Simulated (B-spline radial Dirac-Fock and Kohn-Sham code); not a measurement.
**Elastic scattering of 59.3 keV positrons by the Pa atom**

Method: relativistic (Dirac) partial waves in the static field of the Dirac-Fock atom, without polarisation or absorption potentials. Computed with a radial atomic solver.

| θ (°) | dσ/dΩ (a₀²/sr) | Sherman function |
| --- | --- | --- |
| 5 | 5.19 | 0.000 |
| 10 | 0.578 | 0.001 |
| 15 | 0.154 | 0.001 |
| 20 | 0.0582 | 0.002 |
| 25 | 0.0265 | 0.003 |
| 30 | 0.0138 | 0.003 |
| 35 | 0.00802 | 0.004 |
| 40 | 0.00500 | 0.005 |
| 45 | 0.00330 | 0.006 |
| 50 | 0.00227 | 0.006 |
| 55 | 0.00163 | 0.007 |
| 60 | 0.00120 | 0.008 |
| 65 | 0.000909 | 0.008 |
| 70 | 0.000705 | 0.009 |
| 75 | 0.000559 | 0.009 |
| 80 | 0.000452 | 0.010 |
| 85 | 0.000372 | 0.010 |
| 90 | 0.000310 | 0.010 |
| 95 | 0.000263 | 0.010 |
| 100 | 0.000226 | 0.010 |
| 105 | 0.000197 | 0.010 |
| 110 | 0.000173 | 0.010 |
| 115 | 0.000154 | 0.009 |
| 120 | 0.000139 | 0.009 |
| 125 | 0.000126 | 0.009 |
| 130 | 0.000116 | 0.008 |
| 135 | 0.000107 | 0.007 |
| 140 | 0.000100 | 0.007 |
| 145 | 9.45e-05 | 0.006 |
| 150 | 8.98e-05 | 0.005 |
| 155 | 8.60e-05 | 0.004 |
| 160 | 8.31e-05 | 0.004 |
| 165 | 8.09e-05 | 0.003 |
| 170 | 7.93e-05 | 0.002 |
| 175 | 7.84e-05 | 0.001 |

The total elastic cross section is 1.52 a₀², the first transport cross section 0.00923 a₀² and the second, weighted with (3/2) sin²θ, 0.0221 a₀². The mean deflection is ⟨1 − cos θ⟩ = 0.00608, and 0.065 % of the collisions scatter beyond 90°.

Phase shifts modulo π (rad) for κ = −1 to −5: -0.937, -0.052, 0.487, 0.859, 1.138.
